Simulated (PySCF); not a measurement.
Order these species by their calculated properties.

All species are isolated and taken at one optimised geometry, non-relativistic unless stated; the electronic structure was computed with PySCF and density fitting.

Dipoles, sizes and rotational constants follow the conformer. The torsions of the flexible species, by atom-mapped SMILES:
- `[N:1]#[C:2][CH2:3][Si@H:4]([Cl:5])[CH2:6][C:7]([Cl:8])([Cl:9])[Cl:10]`: C2–C3–Si4–Cl5 175°, C3–Si4–C6–C7 -157°, Si4–C6–C7–Cl8 -174°
- `[O-:1][CH2:2][CH2:3][n:4]1[cH:5][cH:6][cH:7][cH:8]1`: O1–C2–C3–N4 180°, C2–C3–N4–C5 -86°
- `[CH:1]#[C:2][CH:3][C:4](=[O:5])[N:6]([CH3:7])[CH3:8]`: C2–C3–C4–O5 -153°, C3–C4–N6–C7 7°
- `[CH3:1][C:2](=[O:3])[CH:4]=[C:5]=[S:6]`: C1–C2–C4–C5 0°
- `[CH3:1][N:2]([CH3:3])[P:4]([CH3:5])[CH3:6]`: C1–N2–P4–C5 -68°
- `[CH2:1]=[CH:2][CH2:3][Si@@H:4]1[C:5](=[O:6])[SiH2:7][C@@H:8]1[Cl:9]`: C1–C2–C3–Si4 105°, C2–C3–Si4–C5 173°
- `[CH3:1][c:2]1[cH:3][c:4]([C:5]([F:6])([F:7])[F:8])[o:9][n:10]1`: C3–C4–C5–F6 -106°
- `[CH2:1]=[CH:2][CH2:3][C:4](=[O:5])[O:6][C:7]([CH3:8])([CH3:9])[CH3:10]`: C1–C2–C3–C4 126°, C2–C3–C4–O5 15°, C3–C4–O6–C7 -179°, C4–O6–C7–C8 60°
- `[CH3:1][O:2]/[C:3]([C:4]#[N:5])=[CH:6]\[C:7]([F:8])([F:9])[F:10]`: C1–O2–C3–C4 -1°, C3–C6–C7–F8 -178°
- `[CH2:1]=[CH:2][C@@H:3]1[C@H:4]([SiH3:5])[CH2:6][C@@:7]1([F:8])[C:9](=[O:10])[F:11]`: C1–C2–C3–C4 -121°, C6–C7–C9–O10 -132°

The conformers of `O=C([SiH2]Cl)[SiH]1CC=CC1` aren't listed.

**Question.** Rank by smallest rotational constant, lowest first (GFN2-xTB).
A. `CC(=O)C=C=S`
B. `C#C[CH]C(=O)N(C)C` [radical]
C. `c1n(CC[O-])ccc1`
D. `ClC(Cl)(C[Si@@H](Cl)CC#N)Cl`

**Answer.** D (0.345 GHz), C (1.053 GHz), B (1.141 GHz), A (1.248 GHz).

**Question.** Rank by HOMO–LUMO gap, lowest first (PBE0/pcSseg-1 at GFN2-xTB geometries).
A. `O=C([SiH2]Cl)[SiH]1CC=CC1`
B. `CN(P(C)C)C`
C. `CO/C(C#N)=C\C(F)(F)F`
D. `C=CC[Si@@H]1C(=O)[SiH2][C@@H]1Cl`
E. `CC1=NOC(C(F)(F)F)=C1`
F. `CC(=O)C=C=S`
G. `C=CCC(=O)OC(C)(C)C`

**Answer.** D (3.88 eV), F (4.43 eV), A (4.54 eV), C (5.83 eV), B (6.73 eV), E (7.23 eV), G (7.91 eV).

**Question.** By how much do the two ends of that ranking differ?

**Answer.** By 4.03 eV, between `C=CCC(=O)OC(C)(C)C` and `C=CC[Si@@H]1C(=O)[SiH2][C@@H]1Cl`.

**Question.** Rank by HOMO energy, lowest first (PBE0/pcSseg-1 at GFN2-xTB geometries).
A. `F[C@@]1(C(=O)F)C[C@@H]([SiH3])[C@H]1C=C`
B. `CN(C)P(C)C`
C. `C=CC[Si@@H]1C(=O)[SiH2][C@@H]1Cl`
D. `C=CCC(=O)OC(C)(C)C`
E. `Cl[Si@@H](CC#N)CC(Cl)(Cl)Cl`
F. `O=C(C=C=S)C`

**Answer.** E (-8.96 eV), A (-7.91 eV), D (-7.49 eV), F (-7.24 eV), C (-6.24 eV), B (-5.57 eV).

**Question.** By how much do the two ends of that ranking differ?

**Answer.** By 3.39 eV, between `CN(C)P(C)C` and `N#CC[Si@H](Cl)CC(Cl)(Cl)Cl`.

**Question.** Rank by dipole moment, lowest first (PBE0/pcSseg-1 at GFN2-xTB geometries).
A. `CC(=O)C=C=S`
B. `C=CCC(=O)OC(C)(C)C`
C. `Cc1cc(C(F)(F)F)on1`
D. `C(C[Si@H]1[C@H]([SiH2]C1=O)Cl)=C`
E. `C=C[C@@H]1[C@H]([SiH3])C[C@@]1(F)C(=O)F`

**Answer.** D (0.96 D), B (2.01 D), A (2.60 D), E (3.31 D), C (3.62 D).

**Question.** Give the two extremes of that set in atomic units.

**Answer.** `C=CC[Si@@H]1C(=O)[SiH2][C@@H]1Cl`: 0.38 au; `Cc1cc(C(F)(F)F)on1`: 1.42 au.

Cost: 11 timed runs behind this (inputs of 10 to 24 atoms) took 12 s to 3.2 min of wall time each (median 42 s), on one thread of various Arm Neoverse and Intel Xeon processors (where recorded). Some hosts were shared with other jobs.
